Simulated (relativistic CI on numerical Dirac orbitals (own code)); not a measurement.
**One change at a time: Cf LI**

Base calculation: Dirac-Coulomb-Breit CI, separate exchange-only KLI orbitals for each configuration, model QED, unscaled Slater integrals.

CI space (outside the closed core [Ar] 3d10): 4s2 4p6 4d10 4f2, 4s2 4p6 4d9 4f3, 4s2 4p5 4d10 4f3, 4s2 4p6 4d10 4f 5s, 4s2 4p6 4d10 4f 5p, 4s 4p6 4d10 4f3, 4s2 4p6 4d10 5s2, 4s2 4p6 4d9 4f2 5s, 4s2 4p6 4d10 4f 5d, 4s2 4p6 4d10 5s 5p, 4s2 4p6 4d9 4f 5s2, 4s2 4p6 4d10 5p2, 4s2 4p6 4d10 5s 5d, 4s2 4p6 4d10 4f 5f, 4s2 4p6 4d9 4f2 5p, 4p6 4d10 4f4. Levels of other configurations are missing.

Variants: (1) QED terms removed; (2) non-relativistic limit. Shifts of the energy above 4s2 4p6 4d10 4f2 3H_4, in cm⁻¹, for the lowest level and the first level of each name with at least 55 % of one term (blank where a level changes its place among those of its configuration and J or its character, or is not in the variant):

```csv
Level,Base,Δ(1),Δ(2)
4s2 4p6 4d10 4f2 3H_4,0,0,0
4s2 4p6 4d10 4f2 3F_2,41591,-11,-19126
4s2 4p6 4d10 4f2 3P_0,153075,-35,-46817
4s2 4p6 4d10 4f2 3H_5,168569,-574,-168569
4s2 4p6 4d10 4f2 3F_3,192994,-573,-170529
4s2 4p6 4d10 4f2 1I_6,241438,-621,
4s2 4p6 4d10 4f2 3P_1,279306,-570,-173048
4s2 4p6 4d10 4f2 3H_6,367795,-1101,
4s2 4p6 4d10 4f2 3F_4,369129,-1149,
4s2 4p6 4d10 4f2 1S_0,550670,-1107,-297973
4s2 4p6 4d9 4f3 5G°_2,2594755,+1312,-105928
4s2 4p6 4d9 4f3 5D°_0,2693951,+1261,-192573
```

At this charge energies of transitions that change n are usually good to better than 1 %, and those within a shell (Δn = 0) to a few per cent.

Ionisation energy from the two ground configurations alone: base 2703.69 eV. The NIST ASD value (theoretical) is 2670 eV.

LS names give the leading component of a level, which can be under half, so a name can repeat, a term be missing and a line seem to break the LS rules.

Run times: 3 timed runs behind this took 0.69 to 1.1 s of wall time each, on one thread (processor not recorded).
